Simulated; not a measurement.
Polarisabilities and homonuclear dispersion coefficients (atomic units). Method: non-relativistic Kohn-Sham, PBE, spin-polarised, spherical densities, point nucleus; open shells are filled with parallel spins first (spin-orbit coupling, left out, can overturn this in heavy ions); computed with a radial shooting solver on a logarithmic mesh with Libxc functionals. Response by self-consistent Sternheimer equations with the Hartree and adiabatic LDA kernel. For heavy and open-shell atoms this level of theory can miss by tens of per cent. "Uncoupled" leaves out the induced potential. Quadrupole and octupole values are given only where no p, d or f shell is open. The Sternheimer factor gamma scales a distant field gradient at the nucleus by 1 - gamma.

[
 {"species": "N3+", "configuration": "[He] 2s2", "alpha1 (bohr^3)": "2.064", "alpha1, uncoupled": "3.834", "alpha2 (bohr^5)": "1.470", "alpha3 (bohr^7)": "3.078", "C6": "2.028", "C8": "11.21", "Sternheimer gamma": "0.365", "recommended alpha1": "-"},
 {"species": "Tb", "configuration": "[Xe] 4f9 6s2", "alpha1 (bohr^3)": "203.5", "alpha1, uncoupled": "394.0", "alpha2 (bohr^5)": "-", "alpha3 (bohr^7)": "-", "C6": "3354", "C8": "-", "Sternheimer gamma": "-", "recommended alpha1": "170 +/- 20"},
 {"species": "Ac", "configuration": "[Rn] 6d1 7s2", "alpha1 (bohr^3)": "260.1", "alpha1, uncoupled": "538.6", "alpha2 (bohr^5)": "-", "alpha3 (bohr^7)": "-", "C6": "5359", "C8": "-", "Sternheimer gamma": "-", "recommended alpha1": "203 +/- 12"},
 {"species": "Ir", "configuration": "[Xe] 4f14 5d7 6s2", "alpha1 (bohr^3)": "71.58", "alpha1, uncoupled": "143.1", "alpha2 (bohr^5)": "-", "alpha3 (bohr^7)": "-", "C6": "807.0", "C8": "-", "Sternheimer gamma": "-", "recommended alpha1": "54 +/- 7"}
]

Recommended values: Schwerdtfeger and Nagle, table of static dipole polarisabilities (2023 update), measured or computed.

Beside tabulated values, note that relativity, absent from the non-relativistic runs, is large for the heavy elements.

Cost: 4 timed runs behind this needed 2.5 to 3.9 s of wall time each, on one thread (processor not recorded).
